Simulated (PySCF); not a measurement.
Species: C6H12N (doublet state).
Z-matrix (Å and degrees, GFN2-xTB geometry), rows numbered from 1:
```
C 
C   1  1.5128
N   2  1.3003  1  122.54
C   2  1.3973  1  118.74  3  -179.78
C   4  1.4823  2  123.23  1   178.07
C   5  1.5376  4  109.25  2  -104.92
C   5  1.5304  4  110.73  2   133.88
H   1  1.0866  2  111.80  3  -175.52
H   1  1.0899  2  109.87  3   -54.53
H   1  1.0902  2  109.55  3    63.86
H   3  1.0173  2  113.54  1    -0.57
H   4  1.0804  2  119.18  1     0.09
H   5  1.0926  4  108.11  2    13.10
H   6  1.0872  5  109.96  4  -179.64
H   6  1.0881  5  110.47  4   -59.62
H   6  1.0866  5  110.07  4    60.55
H   7  1.0871  5  110.40  4   -59.41
H   7  1.0882  5  110.62  4    60.79
H   7  1.0871  5  110.12  4  -179.24
```

The hyperfine couplings belong to this conformer and change with its torsions.

The species is `[H]/N=C(\C)[CH]C(C)C` [radical].

Theory: UKS B3LYP, pcH-1 on C H N, non-relativistic, mean-field spin-orbit, GIAO (PySCF 2.14.0). Geometry: GFN2-xTB, one conformer, isolated molecule. The geometry wasn't refined by DFT: couplings that depend on bond lengths, twists or pyramidal angles can differ widely from those at the functional's own minimum. No stability test was run, so a lower SCF solution isn't excluded.

Question: Break the g tensor into its mass correction, gauge correction and orbital-Zeeman/spin–orbit terms.

Answer: 
```json
{"Δg (ppm)": "relativistic mass correction", "1": "-177", "2": "-177", "3": "-177"}
{"Δg (ppm)": "gauge correction", "1": "-4", "2": "40", "3": "37"}
{"Δg (ppm)": "orbital Zeeman/spin–orbit", "1": "-8", "2": "846", "3": "2561"}
{"Δg (ppm)": "total", "1": "-188", "2": "710", "3": "2421"}
```

So g = 2.00213, 2.00303, 2.00474 and g_iso = 2.00330; the tensor is rhombic: the two nearest values differ by 34 % of g3 − g1. Axes: g2 points within 8° of the C1–C2 bond.

Question: What are the electron Larmor frequencies g μB B/h along the three axes at 3350 mT?

Answer: 93.8748, 93.9169, 93.9971 GHz for g1, g2 and g3, a range of 122.3 MHz.

Question: Average each term over the three axes. Which is largest in size?

Answer: The orbital-Zeeman/spin–orbit term 1133, the mass correction -177 and the gauge correction 24 ppm, for a total of 981 ppm. The orbital-Zeeman/spin–orbit term is the largest in size. The mass correction is the same along every axis, so the anisotropy comes from the other two: their spans along these axes are 44 (gauge) and 2569 ppm (orbital Zeeman/spin–orbit).

Question: In a frozen sample, at which fields do the three g values resonate at 9.5, 34, 94 and 263 GHz (hyperfine left aside), and which band first spreads them over more than twice a line width of 0.3 mT?

Answer: 
```tsv
band	GHz	B(g3) mT	B(g2) mT	B(g1) mT	spread mT
X	9.5	338.57	338.86	339.02	0.44
Q	34.0	1211.74	1212.77	1213.32	1.58
W	94.0	3350.10	3352.97	3354.47	4.37
J	263.0	9373.16	9381.17	9385.38	12.22
```

The spread grows in proportion to the frequency. Q band is the first where it exceeds 0.6 mT.

Largest spin populations (Mulliken): C4 (+0.77), N3 (+0.48) and C2 (-0.20). The angles at C4 add up to 360.0°, so it is planar; its axial dipolar tensor and the negative coupling of its proton fit spin in a p orbital normal to that plane.

The HOMO–LUMO gaps are 6.66 eV among the α and 4.29 eV among the β orbitals.

On an Arm Neoverse V2 with one thread, shared host with 96 logical CPUs at a one-minute load of 65, this took 87 s of wall time (with the writing of density and orbital grids) and 1.1 GiB of memory at its peak.
